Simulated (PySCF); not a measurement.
# Ionisation energy of Fm⁷⁶⁺ by level of theory

Fm⁷⁶⁺ [Ar] 3d6 [3d3/2^4 3d5/2^2, M_J = 4] → Fm⁷⁷⁺ [Ar] 3d5 [3d3/2^4 3d5/2^1, M_J = 5/2], as a difference of total energies. Computed with PySCF 2.14 in an even-tempered Gaussian basis (15 s from 30 bohr⁻², ratio 2.8; 13 p from 39 bohr⁻², ratio 2.8; 8 d from 39 bohr⁻², ratio 2.8; 3 f from 130 bohr⁻², ratio 3), with the two-component X2C-1e Hamiltonian. Correlated levels: [Ne] frozen; the 70 highest virtual spinors dropped. "Screened" scales the spin-orbit matrix elements by Boettger's factors to mimic the two-electron term; Breit and QED terms are absent.

| method | ionisation energy (eV) |
| --- | --- |
| GHF (spin-free) | 10065.1 |
| GMP2 (spin-free) | 10066.1 |
| GHF (screened spin-orbit) | 9972.0 |
| GMP2 (screened spin-orbit) | 9971.8 |

Breit and QED terms and the two-electron picture change are absent.

The spin-free rows relax to the high-spin LS determinant and lack the spin-orbit shift.

The labels give the starting determinants; with spin-orbit coupling the two ends relaxed to ⟨J²⟩ = 20.00, ⟨L²⟩ = 14.15, ⟨S²⟩ = 2.78 and ⟨J²⟩ = 8.75, ⟨L²⟩ = 7.47, ⟨S²⟩ = 2.69.

For comparison: 9970 ± 110 eV (theoretical estimate listed by NIST; NIST Atomic Spectra Database, ionization energies).
